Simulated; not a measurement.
Task: Isoelectronic series with 76 electrons, each ion in its NIST ground configuration. All-electron calculation, scalar-relativistic Kohn-Sham, r2SCAN, spin-polarised, spherical densities, finite nucleus; open shells are filled with parallel spins first (spin-orbit coupling, left out, can overturn this in heavy ions); meta-GGA in the generalised Kohn-Sham scheme; Fermi nuclear charge, rms radius of each element as measured or else 0.836 A^(1/3) + 0.57 fm. Program: a radial shooting solver on a logarithmic mesh with Libxc functionals. Total energies (hartree) and mean radii <r> (bohr) (* marks an orbital that is empty in some or all of the ions):

| ion | configuration | E (hartree) | 6s up* | 5d down | 5d up | 5p down |
|---|---|---|---|---|---|---|
| Am19+ | [Xe] 4f14 5d8 | -30254.5986 | 1.113 | 0.7568 | 0.7566 | 0.6803 |
| Fm24+ | [Xe] 4f14 5d8 | -34489.1875 | 0.9731 | 0.6713 | 0.6712 | 0.6123 |
| Ds34+ | [Xe] 4f14 5d8 | -44167.8621 | 0.7745 | 0.5503 | 0.5503 | 0.5099 |

Estimate the row of Db29+ ([Xe] 4f14 5d8).

Result: E (hartree) -39113.7913; 6s up* 0.8635; 5d down 0.6045; 5d up 0.6044; 5p down 0.5566.

Time and hardware: 4 timed runs behind this took 0.2 to 0.24 s of wall time each, on one thread (processor not recorded).
